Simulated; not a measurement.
The structure below was handed to an optimiser as a first guess. Cl2H6Si3 (intended: SMILES [SiH3][Si@H](Cl)[SiH2]Cl), force-field geometry of the drawing.

```xyz
11

Si     1.8834    -0.2316     0.2279
Si     0.0011     0.7442    -0.4689
Cl    -0.1885     2.6213     0.4379
Si    -1.7369    -0.5341     0.1014
Cl    -3.5086     0.3787    -0.5388
H      2.0090    -1.5527    -0.4050
H      1.8350    -0.3890     1.6890
H      3.0338     0.6063    -0.1409
H      0.0376     0.9022    -1.9301
H     -1.6019    -1.8525    -0.5353
H     -1.7640    -0.6926     1.5628
```
Charge 0, spin multiplicity 1.

Level of theory: PBE/def2-TZVP, restricted.

After 8 energy evaluations the energy has fallen by 5.22 kcal/mol and the intended bonds are there. The end point (C1): minimum.

Final geometry:
```xyz
11

Si     2.0246    -0.2303     0.2339
Si     0.0054     0.7552    -0.4691
Cl    -0.1773     2.6292     0.4277
Si    -1.8725    -0.5423     0.1117
Cl    -3.6106     0.3484    -0.5877
H      2.1807    -1.5633    -0.4301
H      2.0051    -0.4218     1.7165
H      3.1768     0.6464    -0.1398
H      0.0174     0.9630    -1.9527
H     -1.7643    -1.9012    -0.5052
H     -1.9854    -0.6831     1.5948
```

Another start of this set ends 0.54 kcal/mol lower at this level (same bonds; that end against this one: another conformation, Cl–Si–Si–Si torsions 60° against 178°; C1). Bonds are judged by distance (1.2 times the sum of covalent radii, 1.32 for bridging hydrogen, 1.5 where pieces are held stiffly; atoms across a flat four-ring of two O, N, S or halogen bridges, and doubly bridged s-block atoms, are not joined).
